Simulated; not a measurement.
Initial-state core-level shifts of the curium ion Cm+ when its valence configuration changes from [Rn] 5f7 7s2. Method: Dirac Kohn-Sham, PBE, spin-unpolarised, spherical densities, finite nucleus; open shells are shared between the two j in proportion to 2j + 1; Fermi nuclear charge, rms radius 5.8153 fm; computed with a radial shooting solver on a logarithmic mesh with Libxc functionals. Shifts are changes of the shell-averaged eigenvalues in eV (positive: less bound); the change of the density at the nucleus, which sets a Mossbauer isomer shift, is in e/bohr^3, on a base of 8.671e+06.

5f7.5 7s1.5: 3p +3.363; 4s +3.343; 4d +3.339; 6s +2.437; density at nucleus -234.2
5f7 6d0.5 7s1.5: 3p +0.681; 4s +0.679; 4d +0.680; 6s +0.718; density at nucleus -149.8
5f7 6d1 7s1: 3p +1.325; 4s +1.322; 4d +1.325; 6s +1.404; density at nucleus -291.8
5f8 7s1: 3p +6.447; 4s +6.415; 4d +6.408; 6s +4.753; density at nucleus -438.9
5f6.5 7s2 7p0.5: 3p -4.343; 4s -4.315; 4d -4.308; 6s -3.266; density at nucleus +136.2
5f7 6d1.5 7s0.5: 3p +1.930; 4s +1.926; 4d +1.930; 6s +2.053; density at nucleus -426.6
5f5 7s2 7p2: 3p -18.432; 4s -18.257; 4d -18.214; 6s -13.173; density at nucleus +603.8
5f7 7s1 7p1: 3p -1.467; 4s -1.470; 4d -1.470; 6s -1.490; density at nucleus -248.3
5f5 6d2 7s2: 3p -11.957; 4s -11.811; 4d -11.768; 6s -6.910; density at nucleus +411.1

Run times: 10 timed runs behind this took 0.21 to 0.25 s of wall time each (median 0.23 s), on one thread (processor not recorded).
